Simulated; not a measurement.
The gradient vanishes at this geometry of NbH5.

```xyz
6

Nb     0.2271     0.0871     0.0964
H      1.1644     0.0787    -1.3934
H      0.4964     1.4152     1.2512
H     -0.8194     0.4176    -1.2399
H     -1.3147    -0.6938     0.1551
H      0.4356    -1.5654     0.6663
```
Charge 0, spin multiplicity 1.

### Question
Is this stationary point a minimum or a saddle point for PBE-D3(BJ)/def2-TZVP with def2 ECPs, restricted? Give the evidence from the Hessian.

### Answer
Minimum. Modes (cm⁻¹): 242, 265, 726, 761, 768, 847 (the lowest ones). The finite-difference Hessian keeps the D3 coordination weights fixed.
